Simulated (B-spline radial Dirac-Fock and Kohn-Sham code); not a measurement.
These are calculated numbers from a radial finite-basis atomic code; the model is Dirac-Fock (average of configuration) total-energy differences with a finite nucleus, the Breit interaction including its frequency dependence, and self-energy and vacuum-polarisation corrections. Free atoms and ions in their tabulated ground configurations, energies from the vacuum level.

Q: Order these levels by binding energy, lowest first.
A. Sr⁵⁺ 2s
B. Pt²⁺ 3s
C. Ta 3p1/2
D. Db³⁺ 4d3/2
E. Cm 4s
F. Lu⁷⁺ 3p1/2

A: D (1324.9 eV), E (1700.2 eV), A (2302.0 eV), F (2387.8 eV), C (2478.6 eV), B (3335.2 eV).
